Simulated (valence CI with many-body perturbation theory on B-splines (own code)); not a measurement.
## Th XXVIII: key properties

Method: valence CI with perturbative core correlation (CI+MBPT): three valence electrons over a frozen Dirac-Fock core [Kr] 4d10 4f14, radial functions for each j: 11 s, 11 p, 10 d, 8 f, 5 g, 2 h, with the one-electron correlation potential Σ1 (screened to all orders), the two-electron term Σ2, the three-electron term Σ3, Breit, model QED; selected single and double excitations, second order for the rest, scaled by the run's own slope (own B-spline code, finite nucleus).

The last digits are not significant, and no measured levels were compared; by estimate large intervals hold to a few tenths of a per cent, small ones and those within an open d or f shell to about a per cent. The list stops below the first excitations out of the core.

Levels are named by their leading jj configuration (3d3/2^4 stands for four electrons in 3d with j = 3/2), which in mixed levels can hold well under half, so a name can repeat and another be missing.

Rates and lifetimes use the calculated energies. Strong lines usually hold to 10 to 20 %, long lifetimes can be off by a factor of two.

(1) What is the ground level?

(2) Name the longest-lived excited levels whose lifetime is computed, and their main decay.

(3) Among levels below 1131800 cm⁻¹, which E1 lines absorb most strongly from the ground level?

(4) How well does LS coupling describe the low levels?

(5) Where does the other parity begin?

(6) What is the ionisation energy?

Results:

(1) (5s^2 5p1/2) J=1/2, composition 100 % 5s²5p ²P°, g = 0.663.

(2) (5s^2 5p3/2) J=3/2 at 489820 cm⁻¹ lives 856 ns, mostly by M1 to (5s^2 5p1/2) J=1/2.

(3) to (5s 5p1/2 5p3/2) J=3/2 at 9.755 nm, f = 0.673; to (5s 5p1/2 5p3/2) J=1/2 at 9.683 nm, f = 0.579; to (5s 5p1/2^2) J=1/2 at 19.82 nm, f = 0.121.

(4) Among the lowest 7 levels the leading LS term, summed over configurations, holds 78 % on average. For single configurations the figures are 77 % in LS and 98 % in jj coupling. Terms mix most in the J = 1/2 level at 504450 cm⁻¹, where the leading one holds 56 %.

(5) At (5s 5p1/2^2) J=1/2, 504450 cm⁻¹.

(6) 851.77 eV; NIST lists 870 ± 40 eV (theoretical).

Cost: the calculation behind this took 79 s on one thread of Intel Xeon Platinum 8488C (Sapphire Rapids). The host was shared, so the time is rough.
